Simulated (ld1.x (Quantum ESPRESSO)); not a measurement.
Building the RRKJ potential for zirconium (LDA (PZ), fully relativistic).

```
Element                 : zirconium
Generator               : ld1.x (Quantum ESPRESSO) 7.5
Type                    : norm-conserving RRKJ (Kleinman–Bylander form)
Functional              : LDA (PZ)
Relativity              : fully relativistic
Frozen core             : [Ar] 3d10
Valence charge          : 12
Reference configuration : 4s2 4p6 4d2 5s1.5 5p0 (charge +0.5)
Partial waves           : 4p (bound): rc 1.45 bohr; 4d (bound): rc 2.05 bohr; 4s (bound): rc 1.75 bohr
Local potential         : the s channel
Core correction         : none
```

Open shells are filled in proportion to 2j + 1 (rel_dist='average').

Occupied shells without a wave of their own: 5s. They enter only through the test configuration that unscreens the potential.

All-electron outer shells of the reference configuration (LDA (PZ), scalar-relativistic, ld1.x):

| shell | level (eV) | outermost node (bohr) | outermost maximum (bohr) |
| --- | --- | --- | --- |
| 3d | -178.17 | – | 0.35 |
| 4s | -57.74 | 0.55 | 1.08 |
| 4p | -35.72 | 0.56 | 1.17 |
| 5s | -7.32 | 1.46 | 3.04 |
| 4d | -6.83 | 0.58 | 1.61 |
| 5p | -3.90 | 1.69 | 3.85 |

What the tests gave:

| Item | Value |
| --- | --- |
| Largest excitation error | -1327 meV (all-electron minus pseudo) for 4s2 4p6 4d2 5s0 5p0, out of 7 test configurations |

A Bessel basis up to 400 Ry misses an occupied level by 0.02 Ry, so cutoffs and ghosts were not judged. The potential misses its own reference levels by up to 0.6 eV.

Generation and tests took about 2.2 s on one core of a shared server CPU.
